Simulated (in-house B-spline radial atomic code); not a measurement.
Configurations of Rf⁷⁺, with energies counted from [Rn] (5f5/2)6 (5f7/2)5. Level of theory: Dirac-Hartree-Fock, average of each configuration as written, Fermi nucleus of rms radius 5.95324 fm; calculated with an all-electron radial atomic-structure program (B-spline basis). Energies include first-order Breit, QED and recoil terms.

Occupations are held fixed; configurations that lie above the ionisation limit could autoionise.

| configuration | E - E(ref) (eV) | highest orbital | its <r> (bohr) |
| --- | --- | --- | --- |
| [Rn] (5f5/2)5 (5f7/2)6 | 3.8207 | 6p3/2 | 1.37 |
| [Rn] (5f5/2)4 (5f7/2)7 | 6.8399 | 6p3/2 | 1.369 |
| [Rn] (5f5/2)6 (5f7/2)4 (6g7/2)1 | 97.493 | 6g7/2 | 4.902 |
| [Xe] 4f14 5d10 (5f5/2)6 (5f7/2)5 6s2 (6p1/2)1 (6p3/2)4 (10g7/2)1 | 141.44 | 10g7/2 | 16.39 |
| [Xe] 4f14 (5d3/2)4 (5d5/2)5 (5f5/2)6 (5f7/2)5 6s2 6p6 (9p1/2)1 | 255.94 | 9p1/2 | 5.97 |
| [Xe] (4f5/2)6 (4f7/2)7 5d10 (5f5/2)3 (5f7/2)8 6s2 6p6 (10p3/2)1 | 801.24 | 10p3/2 | 8.753 |

Task: Order these further configurations by energy, lowest first.
A. [Rn] (5f5/2)6 (5f7/2)4 10s1
B. [Rn] (5f5/2)6 (5f7/2)4 (10d5/2)1
C. [Xe] 4f14 (5d3/2)3 (5d5/2)6 (5f5/2)5 (5f7/2)6 6s2 6p6 7s1
D. [Rn] (5f5/2)3 (5f7/2)7 (9p3/2)1
E. [Xe] 4f14 5d10 (5f5/2)5 (5f7/2)6 6s2 (6p1/2)1 (6p3/2)4 (8p3/2)1

Result: A (102.09 eV), B (107.17 eV), D (108.12 eV), E (117.02 eV), C (231.05 eV).

Task: How far above the reference does [Rn] (5f5/2)3 (5f7/2)7 9s1 lie?

Result: 104.02 eV; its least bound orbital is 9s1/2 with <r> = 5.589 bohr.

Task: How far above the reference does [Xe] 4f14 5d10 (5f5/2)4 (5f7/2)7 6s2 (6p1/2)2 (6p3/2)3 (9p1/2)1 lie?

Result: 103.44 eV; its least bound orbital is 9p1/2 with <r> = 6.002 bohr.

Timing: 14 timed runs behind this needed 1.4 to 1.9 s of wall time each (median 1.6 s), on one thread (processor not recorded).
